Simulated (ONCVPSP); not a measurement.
# Potentials for Fr compared

Generated with ld1.x 7.5 (TM, RRKJ, ultrasoft, PAW), atompaw 4.2 or ONCVPSP 4.0.1. The cutoff is in Ry: for ld1.x and atompaw files where the sum of valence levels is converged to 10 mRy in a Bessel basis, for ONCV files where the hardest occupied wave has 1 mHa per electron of residual kinetic energy. The error is the largest all-electron minus pseudo excitation energy over each file’s own four to seven test configurations (ionisations up to +4, promotions, holes and added fractions of an electron), all of which were solved. The labels leave out finer settings (local radius, basis sizes, second energies), which also bear on the numbers. Spin-polarised tests are not counted. The rows are a selection from randomly drawn settings: files with unsolved tests, undetermined cutoffs or missed reference levels are left out.

A true bound ghost makes a file unfit for plane-wave use even where its test errors are small: the radial tests pick states by their node count and pass the ghost by.

```csv
potential,cutoff (Ry),largest error (meV),bound ghosts
"ONCV, PBE, fully relativistic, rc 3.00/3.15/3.45 (spd), local smoothed, core correction yes, reference 6s2 6p6 7s1, qcut 3.7/5.6/3, projectors 2/2/2",14,-13,none
"ONCV, PBEsol, scalar-relativistic, rc 2.10/3.30/4.00 (spd), local smoothed, core correction yes, reference 6s2 6p6 6d1, qcut 3.9/4.1/2.4, projectors 2/2/2",19,+2.2,d
"ONCV, PBE, scalar-relativistic, rc 2.75/3.10/2.60 (spd), local d, core correction yes, reference 6s2 6p6 7s1, qcut 4.7/4.9/4, projectors 2/2/0",13,-27,none
```

Fill in the row for Fr: ONCV, LDA (Perdew-Zunger), fully relativistic, rc 3.35/3.30/2.65 (spd), local smoothed, core correction yes, reference 6s2 6p6 7s1, qcut 3/4.8/4.1, projectors 2/2/2.

cutoff 9 Ry, largest error -12 meV, bound ghosts: none.

Fill in the row for Fr: ONCV, LDA (Perdew-Wang 92), non-relativistic, rc 3.35/2.70/2.70 (spd), local d, core correction no, reference 6s2 6p6 7s1, qcut 3.1/5.1/3.9, projectors 2/2/0.

cutoff 16 Ry, largest error -161 meV, bound ghosts: none.

Fill in the row for Fr: ONCV, LDA (Perdew-Wang 92), scalar-relativistic, rc 3.30/2.40/2.95 (spd), local smoothed, core correction no, reference 6s2 6p6 7s1, qcut 4.2/4.1/2.9, projectors 3/2/2.

cutoff 14 Ry, largest error -3.5 meV, bound ghosts: none.

Timing: 6 timed runs behind this needed 3.8 to 7 s of wall time each (median 5.3 s), on one thread (processor not recorded).
